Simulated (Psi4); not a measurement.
Ni (SMILES [Ni]), triplet.

Here is a job for Psi4.
```
memory 2 GB

molecule {
0 3
Ni    0.00000000    0.00000000    0.00000000
}

set {
  basis aug-cc-pvdz
  reference uks
}

energy('b3lyp5')
print_variables()
```

Problem. What <S^2> does B3LYP5/aug-cc-pVDZ (Psi4) give?

Solution. 2.000

Problem. What number of basis functions does B3LYP5/aug-cc-pVDZ give?

Solution. 59

Problem. Give the total energy at the level B3LYP5/aug-cc-pVDZ.

Solution. -1508.2444 Eh

These values belong to the state on which the SCF converged, which isn't shown to be the lowest.
